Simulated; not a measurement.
Nudged elastic band run: CuB$_{9}$N$_{9}$

Input:

```yaml
crystal:
  lattice:
    - [7.53, 0.0, 0.0]
    - [-3.765, 6.521171, 0.0]
    - [0.0, 0.0, 12.0]
  atoms:
    - { symbol: B, position: [-0.00375976, -0.00858444, 0.08218187] }
    - { symbol: "N", position: [0.21848792, 0.10232973, 0.0821023] }
    - { symbol: B, position: [-0.00635299, 0.32369881, 0.08411992] }
    - { symbol: "N", position: [0.21863608, 0.43621752, 0.08317407] }
    - { symbol: B, position: [-0.003758, 0.65855656, 0.08219447] }
    - { symbol: "N", position: [0.21849644, 0.76988156, 0.08210317] }
    - { symbol: B, position: [0.32991857, -0.00817367, 0.0823885] }
    - { symbol: "N", position: [0.55195466, 0.10284618, 0.08249147] }
    - { symbol: B, position: [0.3311131, 0.3236985, 0.08413936] }
    - { symbol: "N", position: [0.55246989, 0.43631364, 0.08213382] }
    - { symbol: B, position: [0.33111164, 0.66116146, 0.08398106] }
    - { symbol: "N", position: [0.55244902, 0.76988198, 0.08209855] }
    - { symbol: B, position: [0.6629706, -0.00817273, 0.08238512] }
    - { symbol: "N", position: [0.88490675, 0.10233234, 0.08209823] }
    - { symbol: B, position: [0.66297485, 0.32488628, 0.08241134] }
    - { symbol: "N", position: [0.88490909, 0.43631234, 0.08213402] }
    - { symbol: B, position: [0.6633792, 0.65855653, 0.08219285] }
    - { symbol: "N", position: [0.88528769, 0.76951087, 0.081772] }
    - { symbol: Cu, position: [0.21759556, 0.43358635, 0.2513973], spin: 0.15 }
magnetization:
  spin_polarized: true
basis:
  ecutwfc: 420.0
kpoints:
  mp_grid: { grid: [2, 2, 1] }
hamiltonian:
  xc: lda
  pseudopotentials: { kind: paw, paw: { folder: soft_1 } }
scf:
  occupations: { method: fermi_dirac, width: 0.05 }
  lower_state_search: "off"
neb:
  images: 7
  f_tol: 0.05
  initial_path: idpp
  max_iterations: 26
  optimiser: fire
  spring: 10.0
  final_atoms:
    - { symbol: B, position: [-0.00375799, -0.00811009, 0.08219447] }
    - { symbol: "N", position: [0.21849645, 0.10321491, 0.08210317] }
    - { symbol: B, position: [-0.00375975, 0.32474891, 0.08218187] }
    - { symbol: "N", position: [0.21848793, 0.43566308, 0.0821023] }
    - { symbol: B, position: [-0.00635298, 0.65703216, 0.08411992] }
    - { symbol: "N", position: [0.21863609, 0.76955087, 0.08317407] }
    - { symbol: B, position: [0.33111165, -0.00550519, 0.08398106] }
    - { symbol: "N", position: [0.55244903, 0.10321533, 0.08209855] }
    - { symbol: B, position: [0.32991858, 0.32515968, 0.0823885] }
    - { symbol: "N", position: [0.55195467, 0.43617953, 0.08249147] }
    - { symbol: B, position: [0.33111311, 0.65703185, 0.08413936] }
    - { symbol: "N", position: [0.5524699, 0.76964699, 0.08213382] }
    - { symbol: B, position: [0.66337921, -0.00811012, 0.08219285] }
    - { symbol: "N", position: [0.8852877, 0.10284422, 0.081772] }
    - { symbol: B, position: [0.66297061, 0.32516062, 0.08238512] }
    - { symbol: "N", position: [0.88490676, 0.43566569, 0.08209823] }
    - { symbol: B, position: [0.66297486, 0.65821963, 0.08241134] }
    - { symbol: "N", position: [0.8849091, 0.76964569, 0.08213402] }
    - { symbol: Cu, position: [0.21759557, 0.7669197, 0.2513973] }
  order_check: true
```

Run as:

```bash
$ dft run input.yaml --threads 2 --pin off --max-ram 5120MiB --backend cpu --events-out ev --progress --plain --runs-dir out
```

Output, in part (warnings, iteration lines):

```
NEB end point (image 0): max|allowed force component| = 2.183e-3 eV/Å (the criterion of neb.relax_end_points is 1.000e-2)
NEB end point (image 8): max|allowed force component| = 2.183e-3 eV/Å (the criterion of neb.relax_end_points is 1.000e-2)
NEB iter   1: max|band force component| = 1.027e0 eV/Å  barrier→ = 0.2824 eV  barrier← = 0.2824 eV  Δτ_max = 0.0163 Å  (200 SCF iters)
NEB iter   2: max|band force component| = 8.649e-1 eV/Å  barrier→ = 0.2585 eV  barrier← = 0.2585 eV  Δτ_max = 0.0281 Å  (61 SCF iters)
NEB iter   3: max|band force component| = 5.647e-1 eV/Å  barrier→ = 0.2323 eV  barrier← = 0.2323 eV  Δτ_max = 0.0347 Å  (63 SCF iters)
NEB iter   4: max|band force component| = 5.038e-1 eV/Å  barrier→ = 0.2082 eV  barrier← = 0.2082 eV  Δτ_max = 0.0356 Å  (63 SCF iters)
NEB iter   5: max|band force component| = 4.551e-1 eV/Å  barrier→ = 0.1960 eV  barrier← = 0.1960 eV  CI = image 4  Δτ_max = 0.0379 Å  (64 SCF iters)
NEB iter   6: max|band force component| = 3.739e-1 eV/Å  barrier→ = 0.1840 eV  barrier← = 0.1840 eV  CI = image 4  Δτ_max = 0.0057 Å  (66 SCF iters)
NEB iter   7: max|band force component| = 3.573e-1 eV/Å  barrier→ = 0.1756 eV  barrier← = 0.1756 eV  CI = image 4  Δτ_max = 0.0108 Å  (52 SCF iters)
NEB iter   8: max|band force component| = 3.260e-1 eV/Å  barrier→ = 0.1654 eV  barrier← = 0.1654 eV  CI = image 4  Δτ_max = 0.0158 Å  (53 SCF iters)
[... lines left out ...]
```

The run converged. By the program's own check the climbing image is of a kind that is not told: a solve is, or may be, on another electronic state (lowest curvatures found: -0.83 and 0.15 eV/Å²). Limits of this set-up: coarse k mesh, slab without dipole correction, PAW files made for another functional, a typed lattice constant that wasn't relaxed here.

Final band (atoms are numbered from 1 in the order of the input):

```tsv
image	path coordinate (Å)	energy (eV)	B3–Cu19 (Å)	N4–Cu19 (Å)	B9–Cu19 (Å)
0	0.00	0.000	2.48	2.02	2.48
1	0.31	0.007	2.56	2.03	2.64
2	0.63	0.039	2.66	2.09	2.83
3	0.94	0.104	2.80	2.24	3.07
4	1.26	0.144	2.96	2.45	3.32
5	1.57	0.109	3.08	2.63	3.55
6	1.88	0.044	3.22	2.81	3.80
7	2.20	0.008	3.37	3.00	4.06
8	2.51	0.000	3.53	3.22	4.33
```

Run time: 50 min on 2 threads of Arm Neoverse N1, with other jobs on the host, peak memory 2.4 GiB.
